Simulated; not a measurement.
Dynamic dipole polarisability and lines of the actinium ion Ac+, [Rn] 7s2. Calculated with a radial shooting solver on a logarithmic mesh with Libxc functionals: scalar-relativistic Kohn-Sham, LDA (Slater exchange, Perdew-Wang correlation), spin-polarised, spherical densities, finite nucleus; Fermi nuclear charge, rms radius of each element as measured or else 0.836 A^(1/3) + 0.57 fm. Time-dependent linear response with the Hartree and adiabatic LDA kernel, continuum included through the Sternheimer equations, no spin-orbit coupling, so fine structure and intercombination lines are absent. Lines are the poles of the dipole polarisability below minus the highest occupied eigenvalue, found on a grid refined at the orbital gaps; the lowest seven at most are given, and weak or close lines can be missed. The first line takes the name of the lowest orbital gap if no other gap lies below it; otherwise a line is named after a gap within 0.6 % of it, if that gap stands alone.

photon energy (eV)  alpha (bohr^3)
0                            95.85
0.777                        98.55
1.710                        110.7
2.642                        142.4
3.575                        251.5
4.507                        -3039
5.440                       -158.6
6.372                       -67.30
7.304                       -31.54
8.237                       -25.78
9.169                       -13.86

Lines (eV, oscillator strength): 4.446 (278.9 nm, 7s-7p), f = 2.27; 7.648 (162.1 nm, 7s-8p), f = 0.0467; 8.541 (145.2 nm, 7s-9p), f = 0.00606; 8.891 (139.5 nm, unassigned), f = 0.00204. Higher lines, where found, are left out when the end of the mesh affects them. Those listed give 89 % of the static polarisability (sum of f/w^2). Orbital energy gaps for comparison: 7s-7p 3.809 eV; 7s-8p 7.666 eV; 7s-9p 8.547 eV. At laser wavelengths: 1550 nm 98.71, 1064 nm 102.2, 780 nm 108.4, 532 nm 128.2, 355 nm 233.1, 266 nm -843.3, 193 nm -64.72 bohr^3.

The run behind this took 18 s of wall time on one thread (processor not recorded).
